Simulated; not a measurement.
Results of a calculation; reference values are marked as such.
The hassium ion Hs+, 107 electrons, occupied as [Rn] 5f14 6d5 7s1 7p1 (not the ground configuration). Code: a radial shooting solver on a logarithmic mesh with Libxc functionals. Model: scalar-relativistic Kohn-Sham, r2SCAN, spin-polarised, spherical densities, finite nucleus; open shells are filled with parallel spins first (spin-orbit coupling, left out, can overturn this in heavy ions); meta-GGA in the generalised Kohn-Sham scheme; Fermi nuclear charge, rms radius 5.97 fm (estimated from 0.836 A^(1/3) + 0.57 fm).

Unscreened Slater integrals over Kohn-Sham orbitals (cm^-1). They are taken over the spin-up orbitals.

| integral | value |
|---|---|
| F0(7p,7p) | 56162 |
| F2(7p,7p) | 30621 |
| F0(7p,6d) | 67473 |
| F2(7p,6d) | 25201 |
| G1(7p,6d) | 13672 |
| G3(7p,6d) | 10623 |
| F0(7p,7s) | 63797 |
| G1(7p,7s) | 33140 |
| F0(7p,5f) | 73383 |
| F2(7p,5f) | 10689 |
| G2(7p,5f) | 2644.6 |
| G4(7p,5f) | 2380.1 |
| F0(6d,6d) | 103650 |
| F2(6d,6d) | 54965 |
| F4(6d,6d) | 36632 |
| F0(6d,7s) | 86957 |
| G2(6d,7s) | 31780 |
| F0(6d,5f) | 130210 |
| F2(6d,5f) | 37982 |
| F4(6d,5f) | 18834 |
| G1(6d,5f) | 14269 |
| G3(6d,5f) | 12264 |
| G5(6d,5f) | 9722.6 |
| F0(7s,7s) | 78160 |
| F0(7s,5f) | 99676 |
| G3(7s,5f) | 4808.6 |
| F0(5f,5f) | 247060 |
| F2(5f,5f) | 125000 |
| F4(5f,5f) | 82876 |
| F6(5f,5f) | 61394 |

Derived for the open shells (J is the average intra-shell exchange parameter used in DFT+U). 6d: Racah B = F2/49 - 5 F4/441 = 706.4 cm^-1, C = 35 F4/441 = 2907 cm^-1, C/B = 4.12, F4/F2 = 0.666, J = (F2 + F4)/14 = 6543 cm^-1. 7p: J = F2/5 = 6124 cm^-1.

Run time: the calculation behind this took 0.27 s of wall time on one thread (processor not recorded).
